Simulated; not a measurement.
`COC1OC(OC2OC(C)c3ccccc32)c2ccccc21`. Total charge 0; triplet. Geometry r2SCAN-D4/def2-SVP, that of the neutral singlet; atoms count from 1.

| atom | x (Å) | y (Å) | z (Å) |
| --- | --- | --- | --- |
| C1 | -2.867 | 1.963 | -2.162 |
| O2 | -2.629 | 0.583 | -1.986 |
| C3 | -1.552 | 0.113 | -2.735 |
| O4 | -0.301 | 0.670 | -2.336 |
| C5 | 0.432 | -0.246 | -1.531 |
| O6 | 0.324 | 0.044 | -0.158 |
| C7 | 1.038 | 1.212 | 0.221 |
| O8 | 2.430 | 0.996 | 0.261 |
| C9 | 2.868 | 0.733 | 1.607 |
| C10 | 3.148 | -0.751 | 1.807 |
| C11 | 1.738 | 1.248 | 2.462 |
| C12 | 1.638 | 1.407 | 3.844 |
| C13 | 0.430 | 1.877 | 4.374 |
| C14 | -0.659 | 2.165 | 3.538 |
| C15 | -0.559 | 1.988 | 2.153 |
| C16 | 0.654 | 1.542 | 1.634 |
| C17 | -0.215 | -1.577 | -1.790 |
| C18 | 0.162 | -2.855 | -1.384 |
| C19 | -0.670 | -3.927 | -1.728 |
| C20 | -1.859 | -3.712 | -2.440 |
| C21 | -2.240 | -2.422 | -2.826 |
| C22 | -1.394 | -1.364 | -2.500 |
| H23 | -3.766 | 2.216 | -1.583 |
| H24 | -3.044 | 2.210 | -3.228 |
| H25 | -2.017 | 2.569 | -1.801 |
| H26 | -1.685 | 0.397 | -3.801 |
| H27 | 1.490 | -0.172 | -1.841 |
| H28 | 0.839 | 2.005 | -0.522 |
| H29 | 3.794 | 1.319 | 1.757 |
| H30 | 2.224 | -1.328 | 1.649 |
| H31 | 3.515 | -0.946 | 2.828 |
| H32 | 3.911 | -1.092 | 1.090 |
| H33 | 2.479 | 1.175 | 4.505 |
| H34 | 0.333 | 2.022 | 5.454 |
| H35 | -1.595 | 2.525 | 3.975 |
| H36 | -1.411 | 2.184 | 1.495 |
| H37 | 1.080 | -3.016 | -0.810 |
| H38 | -0.394 | -4.943 | -1.433 |
| H39 | -2.497 | -4.564 | -2.692 |
| H40 | -3.177 | -2.250 | -3.364 |

Single mean-field runs in def2-TZVP are fitted with def2-universal-jkfit. At PBE0-D4/def2-TZVP a singlet of charge 0 lies 4.16 eV below the triplet at the same geometry.

Question: Estimate the Mulliken populations of the heavy atoms from the PBE0/def2-TZVP orbitals of the program.

Answer: 
```
atom  charge (e)  spin (α − β)
  C1       -0.24          0.00
  O2       -0.26          0.00
  C3        0.16          0.00
  O4       -0.31          0.00
  C5        0.22          0.01
  O6       -0.28          0.01
  C7        0.17         -0.04
  O8       -0.31          0.01
  C9        0.19          0.00
 C10       -0.43          0.00
 C11       -0.03         -0.25
 C12       -0.18          0.70
 C13       -0.11          0.64
 C14       -0.11         -0.26
 C15       -0.25          0.71
 C16        0.11          0.56
 C17        0.07          0.00
 C18       -0.21          0.00
 C19       -0.10          0.00
 C20       -0.10          0.00
 C21       -0.20          0.00
 C22        0.08          0.00
```
Mulliken values and Mayer orders depend strongly on the basis.

Question: Where does the spin sit?

Answer: Summed by element: C 2.08, O 0.02, H -0.10, of 2 unpaired in all. Largest on single atoms: C15 0.71, C12 0.70, C13 0.64.

Question: And the Mayer bond orders between bonded heavy atoms (over 0.3)?

Answer: C1–O2 0.97 (1.41 Å); O2–C3 1.14 (1.39 Å); C3–O4 1.04 (1.43 Å); C3–C22 1.02 (1.50 Å); O4–C5 1.01 (1.42 Å); C5–O6 0.99 (1.41 Å); C5–C17 0.95 (1.50 Å); O6–C7 1.00 (1.42 Å); C7–O8 1.07 (1.41 Å); C7–C16 0.98 (1.50 Å); O8–C9 0.98 (1.44 Å); C9–C10 0.92 (1.52 Å); C9–C11 1.04 (1.51 Å); C11–C12 1.36 (1.40 Å); C11–C16 1.43 (1.39 Å); C12–C13 0.94 (1.40 Å); C13–C14 1.45 (1.40 Å); C14–C15 1.40 (1.40 Å); C15–C16 0.92 (1.39 Å); C17–C18 1.33 (1.39 Å); C17–C22 1.41 (1.39 Å); C18–C19 1.42 (1.40 Å); C19–C20 1.40 (1.40 Å); C20–C21 1.42 (1.40 Å); C21–C22 1.33 (1.39 Å).
